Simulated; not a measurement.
Calculated with an electronic-structure code (gas phase, PBE0-D4/def2-TZVP geometries, no zero-point term in ΔE). CCSD(T)/CBS is the MP2 limit (def2-TZVPP, def2-QZVPP) plus CCSD(T) − MP2 in def2-TZVPP, frozen cores. This one scheme is used for every species. DFT in def2-TZVPP. B3LYP here is the variant with VWN-RPA as its local correlation; programs differ in this. Each species was taken in one conformer, which may not be the lowest.

Consider the ligand exchange at the Si–C bond: `O[SiH2]C[SiH](O)F` + `OBF` → `O[SiH2]OBF` + `C[SiH](O)F`.

`O[SiH2]C[SiH](O)F`:

Z-matrix (Å, degrees):
```
Si
C 1 1.857
O 1 1.666 2 105.2
H 1 1.489 2 112.2 3 119.0
H 1 1.487 2 111.4 3 -119.4
Si 2 1.861 1 114.2 3 42.5
H 2 1.096 1 108.9 3 -78.3
H 2 1.096 1 108.7 3 165.0
H 3 0.958 1 118.1 2 -179.6
O 6 1.626 2 111.0 1 -55.0
F 6 1.602 2 106.5 1 66.0
H 6 1.477 2 114.1 1 -176.6
H 10 0.967 6 113.9 2 35.8
```

`OBF`:

Z-matrix (Å, degrees):
```
B
O 1 1.344
F 1 1.332 2 120.3
H 1 1.192 2 120.1 3 -180.0
H 2 0.963 1 113.4 3 -0.0
```

`O[SiH2]OBF`:

Cartesian coordinates in Å:
```
O -1.547 -0.201 -0.949
Si -0.158 -0.973 -0.566
O 0.893 -0.025 0.278
B 0.923 1.197 0.828
F 2.046 1.598 1.406
H -2.211 -0.068 -0.272
H -0.417 -2.155 0.289
H 0.487 -1.316 -1.846
H -0.015 1.942 0.832
```

`C[SiH](O)F`:

Cartesian coordinates in Å:
```
C 1.001 -0.269 0.510
Si -0.688 -0.237 -0.246
O -1.330 1.264 -0.320
F -0.556 -0.842 -1.723
H 1.387 -1.291 0.543
H 0.974 0.118 1.531
H 1.707 0.335 -0.066
H -1.681 -1.051 0.483
H -0.815 1.971 -0.711
```

CCSD(T)/CBS gives -19.6 kcal/mol.

Q: Another level gave -20.9 kcal/mol. Which?
A. ωB97M-V/def2-TZVPP
B. SCS-MP2/def2-TZVPP
C. PBE-D4/def2-TZVPP
D. B3LYP/def2-TZVPP

A: B. SCS-MP2/def2-TZVPP -20.9, ωB97M-V -18.9, PBE-D4 -16.2, B3LYP -22.0 kcal/mol.

Largest T1 diagnostic among the species: 0.013.

The D4 term adds +2.2 kcal/mol with B3LYP and +1.2 kcal/mol with PBE0; it sums over pairs of atoms, weighted by their polarisabilities, and B3LYP, whose exchange is more repulsive, gets the larger term. In def2-TZVPP, CCSD(T) changes the Hartree–Fock value by +6.9 kcal/mol (the triples alone add +1.0 kcal/mol) and MP2 changes it by +6.8 kcal/mol. From PBE to PBE0 (25 % exact exchange), in def2-TZVPP and without D4, ΔE moves by −0.9 kcal/mol.

CCSD(T)/CBS has its own doubt, a few kJ/mol and more with outer-core shells, so smaller differences from it don't rank the levels.

Wall-clock times of runs on species here (5 to 13 atoms): PBE-D4/def2-TZVPP single point (4 runs), 2.1 to 4.5 s each on 2 threads, plus one NVIDIA H100 GPU for one of the runs; wB97M-V/def2-TZVPP single point (4 runs), 6 to 15 s each on 2 threads, plus one NVIDIA H100 GPU for one of the runs; PBE0-D4/def2-TZVP relaxation (4 runs), 15 to 71 s each on 2 threads, plus one NVIDIA H100 GPU for one of the runs; PBE0-D4/def2-TZVP vibrational analysis (3 runs), 33 s to 2.6 min each on 2 threads. They ran on AMD EPYC 7R13 or Arm Neoverse V1 (where recorded). Some hosts and some GPUs were shared, and the program was a development build.
